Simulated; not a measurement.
A short molecular-dynamics run on C$_{3}$HF$_{9}$O$_{3}$Si (`FC(F)(F)O[SiH](OC(F)(F)F)OC(F)(F)F`).

```yaml
crystal:
  periodic: [false, false, false]
  atoms:
    - {symbol: F, position_ang: [-3.487223, -0.537032, 0.434940]}
    - {symbol: C, position_ang: [-2.359774, -0.551780, 1.133175]}
    - {symbol: F, position_ang: [-2.625923, -0.144168, 2.363472]}
    - {symbol: F, position_ang: [-1.935292, -1.823204, 1.199109]}
    - {symbol: O, position_ang: [-1.442440, 0.243430, 0.564690]}
    - {symbol: Si, position_ang: [-0.019921, -0.159700, -0.142413]}
    - {symbol: O, position_ang: [0.998914, -0.533150, 1.085824]}
    - {symbol: C, position_ang: [2.240257, -1.036307, 1.031870]}
    - {symbol: F, position_ang: [2.688580, -1.104834, -0.231197]}
    - {symbol: F, position_ang: [2.269800, -2.261462, 1.538945]}
    - {symbol: F, position_ang: [3.076220, -0.278730, 1.723094]}
    - {symbol: O, position_ang: [0.560858, 1.225596, -0.797907]}
    - {symbol: C, position_ang: [0.152047, 1.878798, -1.894818]}
    - {symbol: F, position_ang: [-0.120652, 3.141073, -1.606586]}
    - {symbol: F, position_ang: [1.093619, 1.857351, -2.828450]}
    - {symbol: F, position_ang: [-0.953376, 1.323034, -2.414706]}
    - {symbol: H, position_ang: [-0.154798, -1.239517, -1.119040]}
basis:
  gaussian: {orbitals: def2-SVP}
hamiltonian: {xc: {name: PBE}, dispersion: d4}
md: {timestep: 0.5 fs, n_steps: 50, ensemble: nvt_nose_hoover, temperature: 700, initial_velocities: maxwell_boltzmann, seed: 402}
```

```sh
$ dft run in.yaml --threads 10 --pin off --events-out ev --progress --plain --max-ram 110592MiB --backend cuda --devices 0, --max-vram 75GiB
```

| step | time (fs) | potential energy (eV) | kinetic (eV) | T (K) | conserved (eV) |
| --- | --- | --- | --- | --- | --- |
| 0 | 0.0 | -41538.0677 | 1.3572 | 700 | -41536.7104 |
| 1 | 0.5 | -41538.0677 | 1.3572 | 700 | -41536.7104 |
| 2 | 1.0 | -41538.0510 | 1.3407 | 691 | -41536.7103 |
| 3 | 1.5 | -41538.0194 | 1.3092 | 675 | -41536.7101 |
| 4 | 2.0 | -41537.9755 | 1.2655 | 653 | -41536.7099 |
| 5 | 2.5 | -41537.9228 | 1.2131 | 626 | -41536.7097 |
| 6 | 3.0 | -41537.8651 | 1.1556 | 596 | -41536.7094 |
| 7 | 3.5 | -41537.8062 | 1.0970 | 566 | -41536.7092 |
| 8 | 4.0 | -41537.7496 | 1.0406 | 537 | -41536.7090 |
| 9 | 4.5 | -41537.6982 | 0.9895 | 510 | -41536.7089 |
| 10 | 5.0 | -41537.6544 | 0.9458 | 488 | -41536.7088 |
| 11 | 5.5 | -41537.6195 | 0.9110 | 470 | -41536.7088 |
| 12 | 6.0 | -41537.5940 | 0.8855 | 457 | -41536.7088 |
| 13 | 6.5 | -41537.5774 | 0.8689 | 448 | -41536.7089 |
| 14 | 7.0 | -41537.5684 | 0.8599 | 444 | -41536.7090 |
| 15 | 7.5 | -41537.5651 | 0.8566 | 442 | -41536.7092 |
| 16 | 8.0 | -41537.5650 | 0.8565 | 442 | -41536.7093 |
| 17 | 8.5 | -41537.5657 | 0.8572 | 442 | -41536.7095 |
| 18 | 9.0 | -41537.5652 | 0.8568 | 442 | -41536.7095 |
| 19 | 9.5 | -41537.5622 | 0.8539 | 440 | -41536.7096 |
| 20 | 10.0 | -41537.5564 | 0.8483 | 438 | -41536.7095 |
| 21 | 10.5 | -41537.5485 | 0.8408 | 434 | -41536.7094 |
| 22 | 11.0 | -41537.5399 | 0.8325 | 429 | -41536.7093 |
| 23 | 11.5 | -41537.5320 | 0.8248 | 425 | -41536.7093 |
| 24 | 12.0 | -41537.5254 | 0.8185 | 422 | -41536.7093 |
| 25 | 12.5 | -41537.5199 | 0.8132 | 419 | -41536.7094 |
| 26 | 13.0 | -41537.5140 | 0.8074 | 416 | -41536.7095 |
| 27 | 13.5 | -41537.5054 | 0.7989 | 412 | -41536.7097 |
| 28 | 14.0 | -41537.4918 | 0.7856 | 405 | -41536.7098 |
| 29 | 14.5 | -41537.4716 | 0.7656 | 395 | -41536.7098 |
| 30 | 15.0 | -41537.4440 | 0.7384 | 381 | -41536.7098 |
| 31 | 15.5 | -41537.4095 | 0.7044 | 363 | -41536.7096 |
| 32 | 16.0 | -41537.3698 | 0.6651 | 343 | -41536.7095 |
| 33 | 16.5 | -41537.3273 | 0.6231 | 321 | -41536.7093 |
| 34 | 17.0 | -41537.2848 | 0.5812 | 300 | -41536.7091 |
| 35 | 17.5 | -41537.2453 | 0.5421 | 280 | -41536.7089 |
| 36 | 18.0 | -41537.2113 | 0.5087 | 262 | -41536.7088 |
| 37 | 18.5 | -41537.1852 | 0.4830 | 249 | -41536.7087 |
| 38 | 19.0 | -41537.1685 | 0.4666 | 241 | -41536.7086 |
| 39 | 19.5 | -41537.1620 | 0.4605 | 237 | -41536.7086 |
| 40 | 20.0 | -41537.1660 | 0.4648 | 240 | -41536.7087 |
| 41 | 20.5 | -41537.1799 | 0.4789 | 247 | -41536.7087 |
| 42 | 21.0 | -41537.2024 | 0.5017 | 259 | -41536.7089 |
| 43 | 21.5 | -41537.2318 | 0.5314 | 274 | -41536.7090 |
| 44 | 22.0 | -41537.2658 | 0.5656 | 292 | -41536.7092 |
| 45 | 22.5 | -41537.3019 | 0.6022 | 311 | -41536.7093 |
| 46 | 23.0 | -41537.3380 | 0.6387 | 329 | -41536.7094 |
| 47 | 23.5 | -41537.3721 | 0.6733 | 347 | -41536.7095 |
| 48 | 24.0 | -41537.4032 | 0.7051 | 364 | -41536.7095 |
| 49 | 24.5 | -41537.4313 | 0.7340 | 379 | -41536.7095 |
| 50 | 25.0 | -41537.4575 | 0.7611 | 393 | -41536.7093 |

Velocities are drawn at the set temperature; a run this short doesn't reach equilibrium.

Frames (Å, forces in eV/Å):

```xyz
17
time=0.0 fs
F    -3.487   -0.537    0.435   -0.699    0.027   -0.484
C    -2.360   -0.552    1.133   -0.198    0.045    0.106
F    -2.626   -0.144    2.363   -0.138    0.290    0.787
F    -1.935   -1.823    1.199    0.348   -0.812    0.000
O    -1.442    0.243    0.565   -0.427    0.712    0.149
Si   -0.020   -0.160   -0.142   -0.094   -0.754   -0.682
O     0.999   -0.533    1.086   -0.021    0.035    0.843
C     2.240   -1.036    1.032    0.153   -0.051    0.163
F     2.689   -1.105   -0.231    0.219   -0.019   -0.856
F     2.270   -2.261    1.539   -0.028   -0.788    0.320
F     3.076   -0.279    1.723    0.505    0.516    0.448
O     0.561    1.226   -0.798    0.613    0.550    0.181
C     0.152    1.879   -1.895    0.069    0.196   -0.097
F    -0.121    3.141   -1.607   -0.171    0.801    0.227
F     1.094    1.857   -2.828    0.624   -0.049   -0.576
F    -0.953    1.323   -2.415   -0.720   -0.426   -0.284
H    -0.155   -1.240   -1.119   -0.034   -0.272   -0.246
17
time=2.5 fs
F    -3.490   -0.551    0.434   -1.161    0.244   -0.727
C    -2.371   -0.557    1.120    0.218    0.256    1.020
F    -2.607   -0.143    2.365   -0.499    0.208    0.683
F    -1.957   -1.819    1.195    0.552   -1.395   -0.041
O    -1.445    0.239    0.591    0.197    0.780   -0.718
Si   -0.017   -0.168   -0.149   -0.626   -1.053   -1.567
O     0.990   -0.517    1.071    1.169   -0.689    1.722
C     2.250   -1.060    1.057   -0.714    1.773   -1.489
F     2.675   -1.092   -0.239    0.184   -0.483   -0.323
F     2.264   -2.250    1.561   -0.018   -1.685    0.618
F     3.098   -0.288    1.702    0.499    0.551    0.814
O     0.574    1.248   -0.765   -0.171    0.456   -0.708
C     0.138    1.891   -1.892    1.028   -0.876   -0.046
F    -0.120    3.132   -1.607   -0.480    1.559    0.292
F     1.101    1.857   -2.827    0.265   -0.040   -0.210
F    -0.954    1.324   -2.441   -0.468   -0.342    0.116
H    -0.152   -1.310   -1.170    0.026    0.735    0.564
17
time=5.0 fs
F    -3.496   -0.564    0.431   -1.361    0.451   -0.789
C    -2.381   -0.560    1.112    0.526    0.398    1.610
F    -2.589   -0.142    2.370   -0.834    0.097    0.571
F    -1.978   -1.820    1.191    0.698   -1.729   -0.062
O    -1.446    0.238    0.614    0.656    0.727   -1.424
Si   -0.016   -0.178   -0.159   -0.868   -0.611   -1.617
O     0.986   -0.504    1.062    1.829   -1.148    2.261
C     2.256   -1.075    1.075   -1.141    2.998   -2.548
F     2.662   -1.081   -0.248    0.157   -0.864    0.077
F     2.257   -2.243    1.586   -0.008   -2.170    0.740
F     3.121   -0.296    1.683    0.404    0.499    1.006
O     0.586    1.271   -0.734   -0.829    0.111   -1.351
C     0.130    1.899   -1.890    1.636   -1.508   -0.069
F    -0.121    3.128   -1.606   -0.698    2.015    0.268
F     1.109    1.857   -2.825   -0.043   -0.034    0.094
F    -0.955    1.323   -2.466   -0.141   -0.218    0.513
H    -0.148   -1.340   -1.191    0.017    0.987    0.720
17
time=7.5 fs
F    -3.507   -0.576    0.426   -1.149    0.643   -0.581
C    -2.389   -0.562    1.112    0.620    0.403    1.680
F    -2.574   -0.140    2.376   -1.097   -0.020    0.471
F    -1.996   -1.826    1.187    0.766   -1.720   -0.053
O    -1.445    0.239    0.632    0.857    0.513   -1.860
Si   -0.016   -0.189   -0.173   -0.740    0.473   -0.732
O     0.988   -0.495    1.061    1.857   -1.244    2.254
C     2.257   -1.076    1.081   -1.144    2.936   -2.585
F     2.649   -1.073   -0.257    0.139   -1.102    0.272
F     2.251   -2.243    1.612    0.015   -1.708    0.418
F     3.145   -0.302    1.667    0.217    0.402    0.997
O     0.595    1.296   -0.708   -1.297   -0.419   -1.762
C     0.129    1.900   -1.888    1.743   -1.352   -0.048
F    -0.124    3.130   -1.604   -0.740    1.871    0.107
F     1.117    1.857   -2.824   -0.231   -0.053    0.304
F    -0.957    1.322   -2.490    0.234   -0.112    0.882
H    -0.143   -1.314   -1.171   -0.049    0.489    0.236
17
time=10.0 fs
F    -3.521   -0.586    0.419   -0.578    0.814   -0.136
C    -2.394   -0.561    1.120    0.512    0.234    1.244
F    -2.563   -0.138    2.383   -1.252   -0.122    0.373
F    -2.011   -1.837    1.183    0.757   -1.363   -0.009
O    -1.441    0.242    0.643    0.784    0.160   -1.980
Si   -0.018   -0.199   -0.188   -0.334    1.983    0.885
O     0.998   -0.490    1.069    1.305   -0.992    1.743
C     2.253   -1.062    1.074   -0.722    1.779   -1.721
F     2.637   -1.068   -0.264    0.117   -1.186    0.285
F     2.244   -2.249    1.640    0.054   -0.558   -0.268
F     3.170   -0.307    1.655   -0.054    0.300    0.812
O     0.599    1.318   -0.689   -1.537   -1.004   -1.971
C     0.137    1.894   -1.886    1.358   -0.510    0.013
F    -0.129    3.138   -1.602   -0.601    1.198   -0.151
F     1.125    1.856   -2.821   -0.276   -0.093    0.418
F    -0.959    1.321   -2.511    0.621   -0.046    1.203
H    -0.142   -1.263   -1.140   -0.153   -0.593   -0.741
17
time=12.5 fs
F    -3.537   -0.593    0.411    0.144    0.955    0.414
C    -2.396   -0.560    1.134    0.320   -0.083    0.473
F    -2.555   -0.137    2.392   -1.288   -0.196    0.263
F    -2.025   -1.852    1.179    0.690   -0.756    0.071
O    -1.434    0.246    0.647    0.470   -0.251   -1.796
Si   -0.020   -0.205   -0.201    0.045    2.580    1.854
O     1.012   -0.490    1.083    0.313   -0.463    0.969
C     2.244   -1.039    1.058    0.134    0.274   -0.463
F     2.625   -1.067   -0.271    0.090   -1.146    0.182
F     2.238   -2.256    1.667    0.096    0.560   -0.983
F     3.195   -0.311    1.645   -0.378    0.214    0.514
O     0.597    1.337   -0.678   -1.543   -1.498   -1.987
C     0.152    1.885   -1.885    0.610    0.546    0.028
F    -0.136    3.149   -1.601   -0.344    0.358   -0.405
F     1.131    1.856   -2.818   -0.184   -0.129    0.447
F    -0.958    1.319   -2.528    0.974   -0.011    1.461
H    -0.149   -1.243   -1.150   -0.149   -0.953   -1.040
17
time=15.0 fs
F    -3.553   -0.597    0.405    0.812    1.053    0.925
C    -2.396   -0.559    1.150    0.152   -0.440   -0.384
F    -2.552   -0.136    2.401   -1.219   -0.249    0.116
F    -2.036   -1.870    1.175    0.597   -0.065    0.178
O    -1.426    0.249    0.644   -0.021   -0.635   -1.376
Si   -0.023   -0.206   -0.210    0.219    1.653    1.408
O     1.027   -0.490    1.101   -0.846    0.201    0.204
C     2.237   -1.015    1.040    1.194   -1.047    0.712
F     2.613   -1.070   -0.278    0.068   -1.034    0.041
F     2.232   -2.261    1.691    0.152    1.266   -1.503
F     3.219   -0.314    1.636   -0.685    0.156    0.188
O     0.590    1.350   -0.673   -1.353   -1.795   -1.823
C     0.170    1.880   -1.883   -0.299    1.368   -0.046
F    -0.144    3.162   -1.600   -0.055   -0.326   -0.582
F     1.137    1.855   -2.813    0.018   -0.127    0.398
F    -0.954    1.318   -2.541    1.237    0.019    1.632
H    -0.164   -1.274   -1.216    0.029    0.002   -0.087
17
time=17.5 fs
F    -3.566   -0.598    0.401    1.309    1.090    1.304
C    -2.396   -0.560    1.165    0.037   -0.689   -1.079
F    -2.552   -0.136    2.411   -1.072   -0.308   -0.101
F    -2.045   -1.888    1.171    0.506    0.551    0.285
O    -1.417    0.249    0.636   -0.598   -0.940   -0.839
Si   -0.025   -0.203   -0.216    0.370    0.714    0.857
O     1.039   -0.491    1.120   -1.689    0.749   -0.408
C     2.235   -0.996    1.026    1.891   -1.918    1.550
F     2.602   -1.076   -0.284    0.071   -0.908   -0.055
F     2.227   -2.263    1.710    0.241    1.586   -1.799
F     3.240   -0.317    1.629   -0.896    0.125   -0.087
O     0.578    1.357   -0.676   -1.046   -1.852   -1.533
C     0.186    1.881   -1.881   -1.136    1.733   -0.169
F    -0.153    3.174   -1.602    0.201   -0.728   -0.672
F     1.143    1.853   -2.806    0.269   -0.061    0.294
F    -0.947    1.316   -2.548    1.357    0.062    1.692
H    -0.177   -1.305   -1.288    0.183    0.793    0.760
17
time=20.0 fs
F    -3.575   -0.595    0.402    1.604    1.060    1.514
C    -2.395   -0.564    1.174   -0.036   -0.730   -1.436
F    -2.556   -0.137    2.421   -0.880   -0.400   -0.414
F    -2.053   -1.905    1.169    0.433    0.991    0.365
O    -1.411    0.246    0.624   -1.154   -1.148   -0.311
Si   -0.026   -0.198   -0.221    0.605    0.380    0.842
O     1.045   -0.488    1.137   -1.777    0.949   -0.867
C     2.243   -0.987    1.019    1.688   -2.204    1.960
F     2.590   -1.084   -0.291    0.108   -0.810   -0.029
F     2.223   -2.259    1.724    0.373    1.664   -1.925
F     3.259   -0.319    1.621   -0.966    0.108   -0.262
O     0.561    1.356   -0.684   -0.705   -1.662   -1.197
C     0.197    1.890   -1.881   -1.689    1.575   -0.280
F    -0.161    3.184   -1.606    0.381   -0.838   -0.690
F     1.150    1.851   -2.799    0.481    0.078    0.180
F    -0.935    1.315   -2.550    1.306    0.128    1.628
H    -0.180   -1.293   -1.318    0.225    0.860    0.922
17
time=22.5 fs
F    -3.579   -0.589    0.407    1.693    0.965    1.545
C    -2.395   -0.572    1.176   -0.088   -0.554   -1.402
F    -2.563   -0.139    2.429   -0.670   -0.527   -0.788
F    -2.059   -1.918    1.167    0.382    1.215    0.399
O    -1.409    0.239    0.612   -1.579   -1.255    0.109
Si   -0.026   -0.193   -0.223    0.911    0.671    1.456
O     1.044   -0.482    1.151   -1.170    0.799   -1.181
C     2.259   -0.988    1.021    0.642   -1.956    1.896
F     2.579   -1.096   -0.297    0.168   -0.755    0.162
F     2.219   -2.251    1.731    0.532    1.581   -1.912
F     3.275   -0.321    1.612   -0.898    0.094   -0.312
O     0.542    1.350   -0.697   -0.385   -1.228   -0.884
C     0.199    1.907   -1.881   -1.796    0.920   -0.351
F    -0.167    3.191   -1.612    0.458   -0.682   -0.647
F     1.158    1.850   -2.791    0.571    0.281    0.114
F    -0.919    1.314   -2.547    1.072    0.212    1.429
H    -0.171   -1.232   -1.296    0.155    0.220    0.368
17
time=25.0 fs
F    -3.577   -0.580    0.417    1.566    0.817    1.396
C    -2.395   -0.583    1.171   -0.128   -0.240   -1.029
F    -2.571   -0.143    2.434   -0.462   -0.655   -1.131
F    -2.064   -1.928    1.167    0.353    1.228    0.383
O    -1.413    0.227    0.600   -1.771   -1.247    0.356
Si   -0.024   -0.186   -0.223    1.189    1.337    2.507
O     1.039   -0.473    1.161   -0.334    0.480   -1.293
C     2.277   -0.999    1.034   -0.658   -1.329    1.330
F     2.569   -1.110   -0.303    0.230   -0.742    0.494
F     2.217   -2.237    1.733    0.677    1.314   -1.739
F     3.288   -0.322    1.602   -0.744    0.080   -0.248
O     0.522    1.339   -0.713   -0.100   -0.579   -0.605
C     0.193    1.929   -1.884   -1.405   -0.104   -0.396
F    -0.173    3.196   -1.620    0.420   -0.293   -0.545
F     1.169    1.849   -2.783    0.504    0.521    0.120
F    -0.899    1.314   -2.540    0.648    0.289    1.087
H    -0.152   -1.161   -1.254    0.013   -0.878   -0.689
```

It took 31 s on 10 threads of an AMD EPYC 7R13 on a shared host and a whole NVIDIA H100 80 GB, with 0.9 GiB of host memory at the peak.
